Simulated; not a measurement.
The numbers below are computed, except where a source is named.
Dispersion coefficients C6 (hartree bohr^6) between ground-configuration atoms and ions, from the Casimir-Polder integral (3/pi) of alpha_A(iw) alpha_B(iw). Level of theory: scalar-relativistic Kohn-Sham, LDA (Slater exchange, Perdew-Wang correlation), spin-unpolarised, spherical densities, finite nucleus; Fermi nuclear charge, rms radius of each element as measured or else 0.836 A^(1/3) + 0.57 fm (a radial shooting solver on a logarithmic mesh with Libxc functionals). Response by self-consistent Sternheimer equations with the Hartree and adiabatic LDA kernel, the relativistic mass of each level held fixed and spin-orbit coupling left out. For heavy and open-shell atoms this level of theory can miss by tens of per cent.

C6,Rf,Lu,Hf,Ni+,V2+,In3+,Th3+,Gd
Rf,1271,,,,,,,
Lu,1404,1573,,,,,,
Hf,1244,1380,1223,,,,,
Ni+,185.1,194.4,178.7,32.44,,,,
V2+,120.5,124.2,115.3,22.48,15.92,,,
In3+,100.0,99.68,94.08,20.81,15.29,15.69,,
Th3+,271.0,278.9,258.3,50.87,36.21,35.06,82.74,
Gd,1615,1812,1591,222.1,141.4,112.7,316.9,2094

Static polarisabilities (bohr^3): Rf ([Rn] 5f14 6d2 7s2) 107.7, Lu ([Xe] 4f14 5d1 6s2) 138.8, Hf ([Xe] 4f14 5d2 6s2) 97.65, Ni+ ([Ar] 3d9) 9.222, V2+ ([Ar] 3d3) 5.291, In3+ ([Kr] 4d10) 3.540, Th3+ ([Rn] 5f1) 13.77, Gd ([Xe] 4f7 5d1 6s2) 140.3. The combination rule 2 Ca Cb / ((alpha_b/alpha_a) Ca + (alpha_a/alpha_b) Cb) gives 35.98 for Th3+-V2+, against 36.21 from the integral.

Timing: 8 timed runs behind this took 0.65 to 2.4 s of wall time each (median 1.8 s), on one thread (processor not recorded).
